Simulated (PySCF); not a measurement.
Electron correlation in Mo²⁺ (molybdenum, charge +2)

[Kr] 4d3 5s1, high-spin 5F determinant (an excited configuration). Computed with PySCF 2.14 in x2c-TZVPPall, with the spin-free X2C one-electron Hamiltonian (Gaussian nucleus). Frozen: [Ar] 3d10; 12 electrons correlated.

| level | correlation energy (mhartree) |
| --- | --- |
| CCSD | -301.34 |
| (T) | -6.74 |
| CCSD(T) | -308.08 |

Diagnostics: T1 = 0.0058, D1 = 0.0216, largest double amplitude 0.030.

Cost of the coupled-cluster step: 9.4 s of wall time on 1 thread of Intel(R) Xeon(R) Platinum 8488C (shared host), for 12 correlated electrons.

Iterations:

```
CC2 = 0
CCSD nocc = (np.int64(8), np.int64(4)), nmo = (65, 65)
frozen orbitals [[0, 1, 2, 3, 4, 5, 6, 7, 8, 9, 10, 11, 12, 13], [0, 1, 2, 3, 4, 5, 6, 7, 8, 9, 10, 11, 12, 13]]
max_cycle = 100
direct = 0
conv_tol = 1e-08
conv_tol_normt = 1e-06
diis_space = 8
diis_start_cycle = 0
Init t2, MP2 energy = -0.286003292615136
Init E_corr(UCCSD) = -0.286003292616831
cycle = 1  E_corr(UCCSD) = -0.297308143263639  dE = -0.0113048506  norm(t1,t2) = 0.0309358
cycle = 2  E_corr(UCCSD) = -0.300583050970619  dE = -0.00327490771  norm(t1,t2) = 0.00705751
cycle = 3  E_corr(UCCSD) = -0.301355982493527  dE = -0.000772931523  norm(t1,t2) = 0.00226093
cycle = 4  E_corr(UCCSD) = -0.301352813322643  dE = 3.16917088e-06  norm(t1,t2) = 0.000281029
cycle = 5  E_corr(UCCSD) = -0.301336229890569  dE = 1.65834321e-05  norm(t1,t2) = 0.000111096
cycle = 6  E_corr(UCCSD) = -0.301339100221022  dE = -2.87033045e-06  norm(t1,t2) = 2.88875e-05
cycle = 7  E_corr(UCCSD) = -0.301339414445837  dE = -3.14224816e-07  norm(t1,t2) = 3.91279e-06
cycle = 8  E_corr(UCCSD) = -0.301339337604337  dE = 7.68415e-08  norm(t1,t2) = 8.30281e-07
cycle = 9  E_corr(UCCSD) = -0.301339344322495  dE = -6.7181582e-09  norm(t1,t2) = 1.66213e-07
UCCSD converged
E(UCCSD) = -4045.56391281454  E_corr = -0.3013393443224954
UCCSD(T) correction = -0.00674134106066511
```

This basis was not built for core-valence correlation, so the inner-shell part is incomplete.
